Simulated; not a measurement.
Ionisation of the uranium ion U2+, [Rn] 5f4, to [Rn] 5f3 as the strength of local exchange is varied. All-electron calculation, scalar-relativistic Kohn-Sham, Slater X-alpha exchange (alpha = 2/3 is LDA exchange), no correlation, spin-polarised, spherical densities, point nucleus; open shells are filled with parallel spins first (spin-orbit coupling, left out, can overturn this in heavy ions). Program: a radial shooting solver on a logarithmic mesh with Libxc functionals.

alpha  E(U2+) (hartree)  exchange (hartree)  IE (eV)  -e of the level emptied (eV)  <r> of it (bohr)
0.634       -27932.6928           -425.9192   18.300                   12.452 (5f)             1.565
0.641       -27937.4335           -430.6975   18.440                   12.573 (5f)             1.560
0.661       -27950.9829           -444.3589   18.845                   12.922 (5f)             1.546
0.667       -27955.0490           -448.4599   18.968                   13.028 (5f)             1.542
0.806       -28049.4193           -543.8007   21.945                   15.654 (5f)             1.461
0.948       -28146.1641           -641.8596   25.239                   18.639 (5f)             1.394

NIST Atomic Spectra Database: 19.8 +/- 0.3 eV (measured). The Delta-SCF value meets it near alpha = 0.71. Open shells are spherical and high-spin; term and fine-structure splittings are not resolved. Spin-orbit splitting is averaged out at the scalar-relativistic level.

Time and hardware: 12 timed runs behind this took 0.43 to 0.48 s of wall time each (median 0.45 s), on one thread (processor not recorded).
